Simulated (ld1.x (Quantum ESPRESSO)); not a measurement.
## PBE PAW dataset for Ac (Z = 89), scalar-relativistic all-electron reference.

```
Element                 : Ac
Generator               : ld1.x (Quantum ESPRESSO) 7.5
Type                    : PAW
Functional              : PBE
Relativity              : scalar-relativistic
Frozen core             : [Xe] 4f14 5d10
Valence charge          : 11
Reference configuration : 5f0 6s2 6p6 6d1 7s1 7p0 (charge +1)
Partial waves           : 6s (bound): rcut 2.00, rcutus 2.35 bohr; 7s (bound): rcut 2.00, rcutus 2.35 bohr; 6p (bound): rcut 2.50, rcutus 2.70 bohr; 7p (bound, empty): rcut 2.50, rcutus 2.70 bohr; 6d (bound): rcut 4.05, rcutus 4.45 bohr; 6d channel at 1.95 Ry: rcut 4.05, rcutus 4.45 bohr; 5f (bound, empty): rcut 1.60, rcutus 2.15 bohr; 5f channel at 0.55 Ry: rcut 1.60, rcutus 2.15 bohr
Local potential         : all-electron potential smoothed inside 2.10 bohr (lloc = -1)
Core correction         : a·sin(br)/r model core, default radius (ld1.x builds one for every PAW set, though the input has nlcc=.false.)
Augmentation charge     : PSQ, radius 1.35 bohr
```

All-electron outer shells of the reference configuration (PBE, scalar-relativistic, ld1.x):

```tsv
shell	level (eV)	outermost node (bohr)	outermost maximum (bohr)
5p	-180.95	0.43	0.75
5d	-85.94	0.45	0.86
6s	-46.37	0.84	1.45
6p	-25.87	0.95	1.75
7s	-8.67	1.89	3.57
6d	-7.45	1.17	2.55
5f	-5.60	0.47	1.25
7p	-5.14	2.36	4.71
```

Q: Is a potential produced?

A: No. ld1.x (Quantum ESPRESSO) 7.5 stopped with "new_paw_hamiltonian: negative rho": the spherical valence density built from the smooth waves and the augmentation charge turned negative at some radius.

Time and hardware: the calculation behind this lasted 0.82 s of wall time on one thread (processor not recorded).
